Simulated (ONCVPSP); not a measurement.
Logarithmic derivatives: niobium, ONCV

ONCVPSP 4.0.1 input, shortened (lines: element, Z, core and valence counts, functional; n l f; lmax; l rc ep ncon nbas qcut; lloc lpopt rc5 dvloc0; l nproj debl; icmod fcfact rcfact), PBE, scalar-relativistic:

```
  Nb 41.00    6    4        4      upf
    1    0    2.00
    2    0    2.00
    2    1    6.00
    3    0    2.00
    3    1    6.00
    3    2   10.00
    4    0    2.00
    4    1    6.00
    4    2    4.00
    5    1    1.00
    2
    0    1.85    0.00    4    7    5.80
    1    1.70    0.00    4    9    7.20
    2    2.80    0.00    4    9    5.70
    4    2    1.20    3.00
    0    1    2.80
    1    3    3.00
    2    2    3.80
    3    2.75    1.65
```

The phase is arctan(r·R′/R) of the radial function R(r), unwrapped; energies in Ha, scanned from -4 to 5 Ha. A pole is an energy at which the radial function vanishes at the test radius. The pseudo phase is shifted by a multiple of π to meet the all-electron one at the reference energy, and phase errors are pseudo minus all-electron; the curves can meet again beyond the range given. Levels narrower than the energy grid can be missing from the lists of poles.

```tsv
channel	radius (bohr)	reference energy (Ha)	poles, all-electron	poles, pseudo	unbroken range about the reference energy with phases within 0.05 rad	phase error 1 Ha above the reference energy (rad)
s	1.88	-2.19	-1.83	-1.84, 2.72	below -0.5	-0.011
p	1.73	-0.06	-0.42	-0.42	the whole range	+0.000
d	2.84	-0.15	0.06, 2.55	0.06, 2.55	the whole range	+0.005
```

Phases in the d channel:

```
E (Ha)  all-electron  pseudo
 -3.98         1.427   1.427
 -3.50         1.416   1.416
 -3.02         1.402   1.402
 -2.54         1.383   1.383
 -2.06         1.357   1.356
 -1.58         1.315   1.315
 -1.10         1.237   1.237
 -0.62         0.990   0.990
 -0.14        -1.207  -1.207
  0.34        -1.805  -1.805
  0.82        -2.627  -2.623
  1.30        -4.271  -4.269
  1.78        -4.560  -4.559
  2.26        -4.668  -4.668
  2.74        -4.741  -4.741
  3.22        -4.819  -4.819
  3.70        -4.973  -4.973
  4.18        -5.979  -5.991
  4.66        -7.523  -7.530
```

Run time: the ONCVPSP run behind this took 5.7 s of wall time on one thread (processor not recorded).
